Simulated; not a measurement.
Abstraction of F: C3H6F2 + SiF3 → C3H6F + SiF4

Species: C3H6F2 (1,3-difluoropropane) `FCCCF`, singlet; SiF3 (trifluorosilyl) `F[Si](F)F`, doublet; C3H6F `[CH2]CCF`, doublet; SiF4 (silicon tetrafluoride) `F[Si](F)(F)F`, singlet. A radical takes F: the energy is the difference in strength between the C–F bond broken and the Si–F bond made.

Shapes, held fixed at every level: PBE0-D4/def2-TZVP. Flexible molecules stand in one conformer, not always the lowest. Programs: an electronic-structure code. Electronic energies: no zero-point or thermal term.

| level | kind | ΔE (kJ/mol) | less CCSD(T)/CBS estimate | core time (sum over the molecules) |
| --- | --- | --- | --- | --- |
| MP2/def2-TZVPP | perturbation theory | -208.4 | +6.0 | – |
| HF/def2-TZVPP | Hartree–Fock | -234.9 | -20.5 | – |
| r2SCAN-D4/def2-TZVPP | meta-GGA | -209.0 | +5.4 | 51 s |
| B3LYP-D4/def2-TZVPP | global hybrid | -199.6 | +14.8 | 35 s |
| PBE0-D4/def2-TZVPP | global hybrid | -193.7 | +20.7 | 27 s |
| wB97X-V/def2-TZVPP | range-separated hybrid | -198.6 | +15.8 | 68 s |
| B2PLYP/def2-TZVPP | double hybrid | -205.8 | +8.6 | 46 s |
| CCSD(T)/CBS estimate | coupled cluster or CI | -214.4 | 0.0 | 29 min |

The highest level, CCSD(T)/CBS estimate, gives ΔE = -214.4 kJ/mol; the levels span -234.9 to -193.7. The column of differences is taken from that level and isn't an error. No measured value is set beside it here. Open shells run unrestricted. The CBS estimate extrapolates MP2 from def2-TZVPP and def2-QZVPP and adds CCSD(T) − MP2 in the triple-zeta set, cores frozen. Core time is wall time times threads, on shared x86 and Arm servers, and rough.

Run times: 28 of the runs behind this (inputs of 4 to 11 atoms) needed 0.9 s to 3.7 min of wall time each (median 3.9 s), on 1 to 4 threads of various Arm Neoverse and Intel Xeon processors. Among them: PBE0-D4/def2-TZVPP single point (4 runs), 0.9 to 2.8 s each on 4 threads; CCSD(T)/def2-TZVPP single point (4 runs), 28 s to 3.7 min each on 4 threads. The times give a sense of scale, and aren't a controlled comparison. The hosts were shared, and the program was a development build.
